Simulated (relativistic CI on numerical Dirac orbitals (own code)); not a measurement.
# One change at a time: Fm LXXVII

Base calculation: Dirac-Coulomb-Breit CI, KLI orbitals optimised for each configuration, model QED (radiative potential, 1s self-energy scaled to tabulated hydrogen-like ionisation energies), unscaled Slater integrals.

Configuration list (outside the closed core [Ne]): 3s²3p⁶3d⁶, 3s²3p⁵3d⁷, 3s²3p⁴3d⁸, 3s3p⁶3d⁷, 3p⁶3d⁸, 3s3p⁵3d⁸, 3s²3p⁶3d⁵4s, 3s²3p⁶3d⁵4p, 3s²3p⁴3d⁷4s, 3s²3p⁶3d⁵4d, 3s²3p⁵3d⁶4s, 3s²3p⁶3d⁵4f, 3s²3p⁶3d⁴4s², 3s3p⁶3d⁶4s, 3s²3p⁶3d⁵5s, 3s²3p⁵3d⁵4s². Levels of other configurations are missing.

Variants: (1) configuration mixing switched off; (2) only the first 3 configurations. Shifts of the energy above 3s²3p⁶3d⁶ ³F4, in eV, for the lowest level and the first level of each name with at least 55 % of one term (blank where a level changes its place among those of its configuration and J or its character, or is not in the variant):

```tsv
Level	Base	Δ(1)	Δ(2)
3s²3p⁶3d⁶ ³F4	0.00	0.00	0.00
3s²3p⁶3d⁶ ³P0	44.40	+2.12	+0.25
3s²3p⁶3d⁶ ³H6	290.53	-1.37	-0.22
3s²3p⁶3d⁶ ³G5	291.69	-1.03	-0.16
3s²3p⁶3d⁶ ³F3	330.88	+0.55	+0.13
3s²3p⁶3d⁶ ³P1	331.06	+0.78	+0.21
3s²3p⁶3d⁶ ⁵D2	570.32	-0.58	-0.07
3s²3p⁶3d⁶ ⁵D0	574.03	-0.37	-0.24
3s²3p⁶3d⁶ ³H5	582.16	-1.27	-0.24
3s²3p⁶3d⁶ ¹I6	585.17	-1.57	-0.30
3s²3p⁶3d⁶ ¹S0	680.93	+2.29	+0.24
3s²3p⁵3d⁷ ⁵G°6	767.62	-1.94	-0.38
3s²3p⁵3d⁷ ³P°0	785.42	-0.81	+0.74
3s²3p⁵3d⁷ ³F°4	809.14	-1.47	+0.09
3s²3p⁵3d⁷ ⁵G°5	1058.87	-1.74	-0.18
3s²3p⁵3d⁷ ³I°7	1084.26	-1.94	-0.38
```

At this charge energies of transitions that change n are usually good to better than 1 %, and those within a shell (Δn = 0) to a few per cent.

Ionisation energy from the two ground configurations alone: base 9968.02 eV. The NIST ASD value (theoretical) is 9970 eV.

LS names give the leading component of a level, which can be under half, so a name can repeat, a term be missing and a line seem to break the LS rules.

Run times: 3 timed runs behind this took 0.25 to 1.7 s of wall time each, on one thread (processor not recorded).
